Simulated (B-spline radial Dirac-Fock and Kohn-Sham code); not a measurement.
# Subshell cross sections of Se²⁺, photon energy 600 eV

System: selenium as Se²⁺, 1s2 2s2 2p6 3s2 3p6 3d10 4s2 4p2.

Model: the independent-particle Dirac-Slater model, thresholds from Dirac-Fock. Program: a radial atomic solver. The asymmetry parameter β is from the dipole term alone. Kinetic energies are from the vacuum level. Open shells are spread statistically over j, without multiplet splitting.

The last column is dσ/dΩ = σ/(4π) · [1 − (β/2) P₂(cos θ)] at θ = 0° from the beam of unpolarised light.

| subshell | electrons | binding (eV) | kinetic (eV) | σ (kb) | β | dσ/dΩ (kb/sr) |
| --- | --- | --- | --- | --- | --- | --- |
| M1 (3s) | 2 | 266.8 | 333.2 | 89.4 | 2.00 | ≈ 0 |
| M2 (3p1/2) | 2 | 203.0 | 397.0 | 117 | 1.56 | 2.08 |
| M3 (3p3/2) | 4 | 197.1 | 402.9 | 237 | 1.56 | 4.12 |
| M4 (3d3/2) | 4 | 87.56 | 512.4 | 204 | 1.22 | 6.36 |
| M5 (3d5/2) | 6 | 86.72 | 513.3 | 300 | 1.21 | 9.40 |
| N1 (4s) | 2 | 42.28 | 557.7 | 12.1 | 2.00 | ≈ 0 |
| N2 (4p1/2) | 0.67 | 30.53 | 569.5 | 3.91 | 1.66 | 0.0534 |
| N3 (4p3/2) | 1.33 | 30.03 | 570.0 | 7.82 | 1.66 | 0.105 |

Branching ratios of the spin-orbit partners (statistical value in brackets): 3p 2.02 (2.00), 3d 1.47 (1.50), 4p 2.00 (2.00).

Values without a named source are computed, but for edge energies of neutral atoms, which are taken from tables.
